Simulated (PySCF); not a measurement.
**Do core-level shifts follow atomic charges?**

Compound: 4-ethyl-1,3-dioxolan-2-one, C5H8O3.
Structure used (PBE0-D3(BJ)/def2-SVP), in Å, numbered top down from 1:
```
atom  x, y, z in Å
C1     2.137    0.528   -0.327
C2     0.865   -0.131   -0.830
C3    -0.086   -0.528    0.285
C4    -1.447   -1.028   -0.206
O5    -2.264    0.121   -0.111
C6    -1.692    1.027    0.709
O7    -2.201    2.036    1.070
O8    -0.457    0.613    1.055
H9     1.904    1.436    0.247
H10    2.703   -0.149    0.333
H11    2.795    0.809   -1.162
H12    0.327    0.542   -1.520
H13    1.100   -1.042   -1.407
H14    0.399   -1.242    0.968
H15   -1.862   -1.827    0.431
H16   -1.427   -1.375   -1.248
```

Binding energies: delta-SCF UKS SCAN, pcX-2 on the ionised atom, pcseg-1 elsewhere, spin-free X2C in PySCF 2.14.0. Charges: PBE0/pcSseg-1 ground-state density, for the ionised atom.

```csv
atom,environment,C 1s (eV),Mulliken (e),IAO (e),Hirshfeld (e),ESP (e)
C1,methyl carbon,291.02,-0.270,-0.414,-0.114,-0.277
C2,chain CH2 carbon,291.34,-0.234,-0.260,-0.072,+0.070
C3,sp3 carbon bound to oxygen,293.05,-0.076,+0.070,+0.048,+0.047
C4,sp3 carbon bound to oxygen,293.16,+0.126,-0.075,+0.009,+0.054
C6,carbonate carbon,295.97,+0.694,+0.660,+0.254,+0.929
```

Task: Give the correlation coefficient and slope of binding energy on charge for each scheme.

Result: Hirshfeld: r = 0.99, slope 13.6 eV per e; IAO: r = 0.98, slope 4.7 eV per e; Mulliken: r = 0.98, slope 4.9 eV per e; ESP: r = 0.92, slope 4.0 eV per e. On 5 points no scheme stands out.

Task: The point-charge model writes a binding energy as kq + V + constant, with V the potential of the other atoms' charges at the site. What does it give with the Mulliken charges?

Result: V = Σ 14.40 eV Å × q/r over all other atoms: +3.77 eV at C1, +2.64 eV at C2, -0.03 eV at C3, -0.62 eV at C4, -11.69 eV at C6. Fitting binding energy − V to q gives k = 20.3 eV per e and leaves an rms residual of 1.12 eV, against 0.38 eV for the fit on q alone. The model has no term for differences in relaxation between sites.

Geometry: PBE0-D3(BJ)/def2-SVP, one conformer, isolated molecule.

Cost: of two timed runs behind this (inputs of 16 atoms), the shorter took 22 s of wall time and the longer 91 s, on one thread (processor not recorded). For example: PBE0/pcSseg-1 NMR shielding, 22 s.
